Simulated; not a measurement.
Values are calculated unless marked as measured or tabulated.
All-electron atom: the thorium ion Th2+ in [Rn] 5f1 6d1. Code: a radial shooting solver on a logarithmic mesh with Libxc functionals. Model: Dirac Kohn-Sham, PBE, spin-unpolarised, spherical densities, point nucleus; open shells fill j = l - 1/2 first.

Spin-orbit splittings of the eigenvalues, e(l+1/2) - e(l-1/2), with zeta = 2 splitting/(2l+1) and mean radii in bohr:

shell  occ.  splitting (eV)  zeta (eV)  <r> j=l-1/2  <r> j=l+1/2
2p        6            3435       2290      0.04745      0.05741
3p        6           786.8      524.5       0.1430       0.1610
3d       10           161.4      64.54       0.1390       0.1443
4p        6           202.8      135.2       0.3303       0.3663
4d       10           37.48      14.99       0.3643       0.3753
4f       14           9.552      2.729       0.3677       0.3732
5p        6           46.33      30.89       0.7294       0.8089
5d       10           6.776      2.710       0.9169       0.9459
5f        1          0.5950     0.1700        1.644        1.693
6p        6           7.497      4.998        1.742        1.966
6d        1               ?          ?        2.825        2.928

Estimate the 6d splitting.

Answer. 0.5924 eV (zeta = 0.2369 eV).

Cost: the run behind this took 0.21 s (wall time) on one thread (processor not recorded).
